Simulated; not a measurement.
Species: Am+. Configuration: [Rn] 5f7 7s1. Method: scalar-relativistic Kohn-Sham, PBE, spin-unpolarised, spherical densities, point nucleus; computed with a radial shooting solver on a logarithmic mesh with Libxc functionals.

Normalised radial functions P(r) = r R(r), r in bohr:

r,5p,7s
0.00102,0.0064,0.0252
0.001674,0.0140,0.0331
0.002728,0.0300,0.0409
0.004479,0.0638,0.0455
0.007297,0.1284,0.0401
0.01198,0.2397,0.0155
0.01952,0.3753,-0.0295
0.03206,0.4121,-0.0670
0.05222,0.1041,-0.0290
0.08575,-0.4887,0.0796
0.1397,-0.3342,0.0384
0.2294,0.7482,-0.1304
0.3737,0.1152,0.0687
0.6137,-1.4046,0.1211
0.9997,-0.8027,-0.2725
1.642,-0.0897,-0.0071
2.674,-0.0015,0.5435
4.392,0.0000,0.4838
7.154,0.0000,0.1276
11.75,0.0000,0.0062

5p: eigenvalue -239.01 eV, 3 radial nodes at r = 0.0572, 0.163, 0.385 bohr, <r> = 0.707 bohr, 90 % of the charge inside 1.00 bohr. 7s: eigenvalue -9.034 eV, 6 radial nodes at r = 0.0145, 0.0600, 0.154, 0.337, 0.712, 1.65 bohr, <r> = 3.72 bohr, 90 % of the charge inside 5.39 bohr.

Time and hardware: the run behind this needed 0.3 s of wall time on one thread (processor not recorded).
